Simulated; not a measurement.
Spin states of TeF4, started from a rough parent molecule geometry. Each multiplicity (1, 3) was relaxed separately from this start (or a copy with other small noise):

```xyz
5

Te     0.0008     0.0113     0.6739
F      1.0116     1.4011    -0.1829
F      1.3897    -1.0107    -0.1501
F     -0.9826    -1.4065    -0.1694
F     -1.4195     1.0048    -0.1715
```

Charge 0. Energies are electronic, without zero-point terms. Runs at multiplicity 5 are not shown (unconverged, doubtful or too high), so this orders the listed states alone. The multiplicity alone is fixed; the spatial state is the one that the search reached.

Q: Give the order of the spin states from PBE0/def2-TZVP with def2 ECPs (unrestricted).

A: Singlet < triplet. The singlet lies lowest; the triplet follows 65.7 kcal/mol above it.

```tsv
state	ΔE (kcal/mol)	<S²>	point group	bonding	Hessian
singlet	0.0	0.00	C2v	same bonds, four-coordinate with largest angles of 163° and 101°	minimum
triplet	65.7	2.01	D4h	same bonds, square planar	minimum
```

- singlet: distances Te1–F2 1.845 Å, Te1–F3 1.911 Å, Te1–F4 1.845 Å, Te1–F5 1.911 Å; angles at Te1 85, 85, 85, 85, 101, 163°.
- triplet: distances Te1–F2 1.915 Å, Te1–F3 1.915 Å, Te1–F4 1.915 Å, Te1–F5 1.915 Å; angles at Te1 90, 90, 90, 90, 180, 180°.

Spin–orbit coupling is left out, which matters for heavy atoms.
